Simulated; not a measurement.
Results of a calculation; reference values are marked as such.
Excited configurations of Np: one electron is placed in a higher orbital outside [Rn] 5f4 6d1 7s1. The ground configuration is [Rn] 5f4 6d1 7s2. Code: a radial shooting solver on a logarithmic mesh with Libxc functionals. Model: Dirac Kohn-Sham, LDA (Slater exchange, Perdew-Wang correlation), spin-unpolarised, spherical densities, point nucleus; open shells fill j = l - 1/2 first. Excitation = E - E(ground); binding = E(ion) - E, where the ion is the core of charge +1; n* = 1/sqrt(2 binding) in atomic units, and the quantum defect is n - n*.

6f5/2: excitation (eV) 6.037; binding (eV) 0.933; n* 3.818; quantum defect 2.182; <r> (bohr) 16.69
7p1/2: excitation (eV) 2.805; binding (eV) 4.166; n* 1.807; quantum defect 5.193; <r> (bohr) 5.143
7d3/2: excitation (eV) 5.456; binding (eV) 1.515; n* 2.997; quantum defect 4.003; <r> (bohr) 11.30
7f5/2: excitation (eV) 6.313; binding (eV) 0.658; n* 4.548; quantum defect 2.452; <r> (bohr) 28.02

The Delta-SCF ionisation energy is 6.971 eV (NIST Atomic Spectra Database: 6.266 eV, measured). Self-interaction in the functional shifts the binding energies and quantum defects, so they are the method's values and not measured ones. Spin polarisation and multiplet splitting are left out, so open shells lie too high by an amount that depends on their filling.

Beside tabulated values, note that spin-unpolarised runs miss the spin-polarisation part of the exchange energy of open shells.

Timing: 6 timed runs behind this needed 0.22 to 0.24 s of wall time each (median 0.23 s), on one thread (processor not recorded).
